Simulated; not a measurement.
Pulling on the Se1–H2 bond in hydrogen selenide (SMILES [SeH2]) (multiplicity 1 held, fragments rigid). Energies count from the point at 1.470 Å.
Geometry at that point (charge 0, multiplicity 1):
```tsv
atom	x (Å)	y (Å)	z (Å)
Se	0.0001	0.0571	0.0025
H	-1.0525	-0.9689	-0.0382
H	1.0502	-0.9711	-0.0464
```

Restricted levels (R-, RO-) in cc, def2 and unpolarised 6-31G sets keep to the state of the molecule at rest. U- levels take the lowest unrestricted solution at each point, which mixes spins at long bonds. Active spaces are followed from a long bond inwards. Full CI gives the lowest state of the spin. Levels need not reach the same state.

Frozen-core correlation. Filled d and f shells under p-block atoms count as core.

Codes used: the program. Values without a source in brackets are computed.

```json
[
 {"level": "U-HF/6-31G", "energy at R = 4.705 Å (eV)": "2.229"},
 {"level": "R-MP2/6-31G", "energy at R = 4.705 Å (eV)": "?"},
 {"level": "U-SCS-MP2/6-31G", "energy at R = 4.705 Å (eV)": "2.802"},
 {"level": "R-CCSD/6-31G", "energy at R = 4.705 Å (eV)": "3.001"},
 {"level": "U-CCSD/6-31G", "energy at R = 4.705 Å (eV)": "2.884"},
 {"level": "R-CCSDT/6-31G", "energy at R = 4.705 Å (eV)": "2.894"},
 {"level": "CASSCF(4,3)/6-31G", "energy at R = 4.705 Å (eV)": "2.785"},
 {"level": "FIC-MRCISD+Q on CASSCF(4,3)/6-31G", "energy at R = 4.705 Å (eV)": "2.887"},
 {"level": "FCI/6-31G", "energy at R = 4.705 Å (eV)": "2.893"}
]
```

What belongs in the gaps?


- R-MP2/6-31G, energy at R = 4.705 Å (eV): 3.558

At this long bond R-CCSD (3.001 eV) and R-MP2 (3.558 eV) end too high against full CI in the same basis (2.893 eV), which is a failure of these methods on a closed-shell reference and not the bond's true energy.

Doubts at one or more of the structures used: a spin-contaminated determinant (U-HF/6-31G, U-SCS-MP2/6-31G, U-CCSD/6-31G); a restricted determinant that unrestricted orbitals would lower (R-MP2/6-31G, R-CCSD/6-31G, R-CCSDT/6-31G); other coupled-cluster roots lie near (R-CCSD/6-31G, R-CCSDT/6-31G); the program's own flag: lower state (U-CCSD/6-31G); active orbitals that take no part (CASSCF(4,3)/6-31G, FIC-MRCISD+Q on CASSCF(4,3)/6-31G).
